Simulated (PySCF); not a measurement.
**`Cc1cc(C#N)nnn1`, C$_{5}$H$_{4}$N$_{4}$**

Geometry:
| atom | x (Å) | y (Å) | z (Å) |
| --- | --- | --- | --- |
| C1 | -2.142 | 0.177 | 0.288 |
| C2 | -0.757 | -0.290 | 0.014 |
| C3 | 0.352 | 0.555 | 0.097 |
| C4 | 1.576 | -0.043 | -0.192 |
| C5 | 2.783 | 0.708 | -0.146 |
| N6 | 3.728 | 1.352 | -0.097 |
| N7 | 1.648 | -1.341 | -0.523 |
| N8 | 0.581 | -2.046 | -0.574 |
| N9 | -0.591 | -1.569 | -0.321 |
| H10 | -2.213 | 0.564 | 1.303 |
| H11 | -2.836 | -0.648 | 0.163 |
| H12 | -2.405 | 0.984 | -0.396 |
| H13 | 0.272 | 1.597 | 0.366 |

The calculation used GIAO BHandHLYP/pcSseg-1 magnetisability, rotational g tensor and spin-rotation constants, non-relativistic, gas phase (PySCF 2.14.0). Geometry: GFN2-xTB.

(1) Give the nuclear spin-rotation constants along the inertial axes (H = +C I·J) beside the isotropic shieldings.

## Answers

(1) Rotational constants 3.8156, 1.2340, 0.9378 GHz. A star marks the isotopologue with that one atom substituted, in its own axes.
| atom | isotope | Caa (kHz) | Cbb (kHz) | Ccc (kHz) | mean (kHz) | σ (ppm) |
| --- | --- | --- | --- | --- | --- | --- |
| N6 | 14N | 0.233 | 0.279 | 0.220 | 0.244 | -69.7 |
| N7 | 14N | 1.413 | 0.338 | 0.022 | 0.591 | -181.1 |
| N8 | 14N | 1.887 | 0.335 | 0.043 | 0.755 | -291.0 |
| N9 | 14N | 1.193 | 0.403 | 0.033 | 0.543 | -185.5 |
| H10 | 1H | -0.414 | -0.070 | -0.018 | -0.168 | 28.9 |
| H11 | 1H | 0.052 | -0.095 | -0.105 | -0.049 | 28.6 |
| H12 | 1H | -0.414 | -0.071 | -0.018 | -0.168 | 28.9 |
| H13 | 1H | -0.407 | 0.131 | -0.105 | -0.127 | 24.3 |
| C1 | 13C* | 0.479 | 0.186 | 0.158 | 0.274 | 162.9 |
| C2 | 13C* | 1.732 | 0.657 | 0.112 | 0.834 | 18.3 |
| C3 | 13C* | 1.339 | 0.602 | 0.100 | 0.680 | 54.1 |
| C4 | 13C* | 2.009 | 0.427 | 0.124 | 0.854 | 40.5 |
| C5 | 13C* | 0.112 | 0.495 | 0.428 | 0.345 | 65.8 |

For the geometry as given, no vibrational averaging.

Timing: the PySCF run behind this (13 atoms in its input) took 19 s of wall time on one thread of Arm Neoverse V2, with a peak memory of 0.83 GiB. The host was shared, so the time is rough.
